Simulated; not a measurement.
Ionisation ladder of lead, from Pb LXVII to Pb LXXXII. Each ion is in the ground configuration listed by NIST, and IE = E(next ion) - E(this ion), with E = 0 for the bare nucleus. Method: scalar-relativistic Kohn-Sham, PBE, spin-polarised, spherical densities, finite nucleus; open shells are filled with parallel spins first (spin-orbit coupling, left out, can overturn this in heavy ions); Fermi nuclear charge, rms radius 5.5012 fm; computed with a radial shooting solver on a logarithmic mesh with Libxc functionals.

species     configuration  E (hartree)  IE, Delta-SCF (eV)  -e(HOMO) (eV)     HOMO  <r> HOMO (bohr)  IE, NIST (eV)    kind  error (eV)
Pb LXVII     [Ne] 3s2 3p4  -15756.8401              7802.5         7740.2  3p down            0.162           7650  theory      +152.5
Pb LXVIII    [Ne] 3s2 3p3  -15470.1020              7980.4         7914.3    3p up            0.161           7790  theory      +190.4
Pb LXIX      [Ne] 3s2 3p2  -15176.8285              8119.9         8054.3    3p up            0.160           8520  theory      -400.1
Pb LXX       [Ne] 3s2 3p1  -14878.4273              8257.1         8192.7    3p up            0.160           8680  theory      -422.9
Pb LXXI          [Ne] 3s2  -14574.9848              9029.0         8967.6       3s            0.161           9000  theory       +29.0
Pb LXXII         [Ne] 3s1  -14243.1743              9181.3         9119.1    3s up            0.160           9150  theory       +31.3
Pb LXXIII            [Ne]  -13905.7680               20237          20060       2p           0.0603          19590  theory      +647.2
Pb LXXIV     [He] 2s2 2p5  -13162.0633               20610          20434  2p down           0.0600          19970  theory      +640.1
Pb LXXV      [He] 2s2 2p4  -12404.6553               20976          20804  2p down           0.0597          20380  theory      +596.5
Pb LXXVI     [He] 2s2 2p3  -11633.7848               21471          21286    2p up           0.0592          20750  theory      +720.6
Pb LXXVII    [He] 2s2 2p2  -10844.7543               21854          21671    2p up           0.0589          23460  theory     -1606.4
Pb LXXVIII   [He] 2s2 2p1  -10041.6499               22230          22050    2p up           0.0586          23940  theory     -1710.3
Pb LXXIX         [He] 2s2   -9224.7230               24619          24474       2s           0.0650          24550  theory       +69.2
Pb LXXX          [He] 2s1   -8319.9832               25003          24854    2s up           0.0648        24938.2  theory       +64.6
Pb LXXXI             [He]   -7401.1478               99883          99292       1s           0.0160        99491.8  theory      +391.7
Pb LXXXII             1s1   -3730.4978              101512         100915    1s up           0.0159       101336.7  theory      +175.3

Reference values: NIST Atomic Spectra Database (exp. = measured, semi-emp. = semi-empirical, theory = theoretical value adopted there). The ionisation energy per charge of the ion left behind rises most, in proportion, at Pb LXXXI ([He]), from 312.53 to 1233.1 eV. Open shells are spherical and high-spin; term and fine-structure splittings are not resolved. Spin-orbit splitting is averaged out at the scalar-relativistic level.

Time and hardware: 16 timed runs behind this took 0.02 to 0.11 s of wall time each (median 0.07 s), on one thread (processor not recorded).
